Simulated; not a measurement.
The samarium ion Sm+, 61 electrons, occupied as [Xe] 4f6 6s1.

Calculated with a radial shooting solver on a logarithmic mesh with Libxc functionals: Dirac Kohn-Sham, LDA (Slater exchange, Perdew-Wang correlation), spin-unpolarised, spherical densities, finite nucleus; open shells fill j = l - 1/2 first; Fermi nuclear charge, rms radius 5.0819 fm.

Energy parts (hartree):
| part | energy |
|---|---|
| total | -10426.4373 |
| kinetic | 11301.0669 |
| electron-nucleus | -25540.4972 |
| Hartree | 4041.9344 |
| exchange-correlation | -228.9414 |

Orbitals (lengths in bohr, moments of r in powers of bohr; r(max) is where P^2 peaks; r(90%) holds 90 % of the orbital's charge):
orbital  occ.  eigenvalue (hartree)      <r>   <1/r>   r(max)  r(90%)
1s1/2       2             -1712.030  0.02276   68.75  0.01450  0.0411
2s1/2       2             -279.8540  0.09656   16.34  0.08238   0.150
2p1/2       2             -265.4052  0.08076   16.33  0.06237   0.133
2p3/2       4             -243.2780  0.08738   14.55  0.06801   0.142
3s1/2       2             -61.45571   0.2549   5.936   0.2341   0.374
3p1/2       2             -55.21844   0.2444   5.855   0.2210   0.367
3p3/2       4             -50.74027   0.2572   5.407   0.2331   0.385
3d3/2       4             -39.87359   0.2287   5.284   0.1856   0.357
3d5/2       6             -38.89989   0.2327   5.172   0.1890   0.363
4s1/2       2             -12.36573   0.5796   2.478   0.5399   0.834
4p1/2       2              -9.97451   0.5935   2.373   0.5455   0.865
4p3/2       4              -8.98610   0.6229   2.220   0.5714   0.907
4d3/2       4              -5.04255   0.6654   2.000   0.5829    1.00
4d5/2       6              -4.86612   0.6759   1.962   0.5914    1.02
4f5/2       6              -0.32839    1.001   1.366   0.6112    1.77
4f7/2       0              -0.30853    1.021   1.347   0.6166    1.81
5s1/2       2              -1.81806    1.410  0.9455    1.260    2.04
5p1/2       2              -1.17555    1.593  0.8282    1.380    2.34
5p3/2       4              -1.04398    1.691  0.7732    1.458    2.49
6s1/2       1              -0.31842    3.865  0.3261    3.405    5.59

The highest occupied level is 6s1/2 at -8.665 eV. Summed over all electrons, <r^2> = 58.20 bohr^2, which gives a Langevin (diamagnetic) susceptibility term of -46.1 x 10^-6 cm^3/mol. The density falls to 0.001 e/bohr^3 at r = 4.53 bohr.

Run on one thread of a shared host, so times are rough (Arm Neoverse N1): 0.22 s of CPU time, 0.22 s wall, 16 iterations on 2360 mesh points.
